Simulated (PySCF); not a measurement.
## Magnetic susceptibility: `C[C@H](F)S(=O)(=O)Cl`, C2H4ClFO2S

Molfile (atoms numbered from 1):
```
C2H4ClFO2S
     RDKit          3D

 11 10  0  0  0  0  0  0  0  0999 V2000
   -1.1901   -0.5415   -0.2806 C   0  0  0  0  0  0  0  0  0  0  0  0
   -0.3448    0.6843   -0.1163 C   0  0  2  0  0  0  0  0  0  0  0  0
   -0.0500    1.3009   -1.2840 F   0  0  0  0  0  0  0  0  0  0  0  0
    1.2859    0.1508    0.5578 S   0  0  0  0  0  6  0  0  0  0  0  0
    2.1872    1.2480    0.6479 O   0  0  0  0  0  0  0  0  0  0  0  0
    1.0519   -0.6493    1.7163 O   0  0  0  0  0  0  0  0  0  0  0  0
    1.9673   -1.0787   -0.9005 Cl  0  0  0  0  0  0  0  0  0  0  0  0
   -1.1909   -1.0841    0.6613 H   0  0  0  0  0  0  0  0  0  0  0  0
   -0.7692   -1.1741   -1.0597 H   0  0  0  0  0  0  0  0  0  0  0  0
   -2.2128   -0.2844   -0.5513 H   0  0  0  0  0  0  0  0  0  0  0  0
   -0.7291    1.4306    0.5832 H   0  0  0  0  0  0  0  0  0  0  0  0
  1  2  1  0
  2  3  1  0
  2  4  1  0
  4  5  2  0
  4  6  2  0
  4  7  1  0
  1  8  1  0
  1  9  1  0
  1 10  1  0
  2 11  1  1
M  END
```

Theory: GIAO BHandHLYP/pcSseg-1 magnetisability, rotational g tensor and spin-rotation constants, non-relativistic, gas phase (PySCF 2.14.0). Geometry: GFN2-xTB.

How diamagnetic is it, and how anisotropic?

Isotropic -1167 × 10⁻³⁰ J/T², or -70.3 × 10⁻⁶ cm³/mol; principal values -1241, -1160, -1099 × 10⁻³⁰ J/T², anisotropy 124 × 10⁻³⁰ J/T² (root of half the summed squared differences of the principal values). The susceptibility is in cgs units.

Split it along the inertial axes a, b, c into diamagnetic and paramagnetic parts about the centre of mass, with the quadrupole moment.


```tsv
axis	χ (10⁻⁶ cm³/mol)	diamagnetic (10⁻⁶ cm³/mol)	paramagnetic (10⁻⁶ cm³/mol)	summed x² of all electrons (Å²)	quadrupole Θ (D Å)
a	-66.4	-597.7	531.3	115.9	+5.05
b	-74.5	-768.4	693.8	75.7	+0.87
c	-69.9	-812.8	743.0	65.2	-5.92
```
Anisotropies 2χaa − χbb − χcc = +11.5 and 2χbb − χaa − χcc = -12.8 × 10⁻⁶ cm³/mol. Θ is traceless in Buckingham's convention.

And the rotational g tensor?


| axis | rotational constant (GHz) | g | nuclear part | electronic part |
| --- | --- | --- | --- | --- |
| a | 2.2393 | -0.0360 | 0.5230 | -0.5589 |
| b | 1.6947 | -0.0188 | 0.5336 | -0.5524 |
| c | 1.5528 | -0.0177 | 0.5242 | -0.5420 |

Asymmetric top; isotopes 12C, 35Cl, 19F, 1H, 16O, 32S; no vibrational averaging.

Time and hardware: the PySCF run behind this (11 atoms in its input) took 19 s (wall time) on one thread of Arm Neoverse V1, with a peak memory of 0.7 GiB. The host was shared with other jobs.
